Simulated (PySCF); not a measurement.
Computed with TPSSh-D3(BJ)/def2-TZVP // CAM-B3LYP-D3(BJ)/def2-SVP (PySCF). All species are isolated molecules in the gas phase. One relaxed conformer stands for a flexible species; it need not be the lowest. Excitations are Tamm–Dancoff values on a coarser integration grid. The basis has no diffuse functions, so Rydberg states are missing or too high.

Reference species (SMILES): `C[N](C)[In]([N](C)C)[N](C)C` (neutral, multiplicity 1).

```
Item                                           Result
-------------------------------------------  --------
brightest of the four lowest singlets (TDA)   4.35 eV
HOMO–LUMO gap                                 3.93 eV
LUMO                                         -1.01 eV
```

Changed species: `C[N](C)[InH2]` (2 of 3 N(CH3)2 replaced by H; the reference has 0 of 3 N(CH3)2 replaced by H).

Question: Predict the effect on the brightest of the four lowest singlets (TDA), HOMO–LUMO gap and LUMO.

Answer: the brightest of the four lowest singlets (TDA) falls by 0.33 eV, to 4.02 eV; the HOMO–LUMO gap falls by 0.09 eV, to 3.84 eV; the LUMO falls by 0.46 eV, to -1.47 eV.
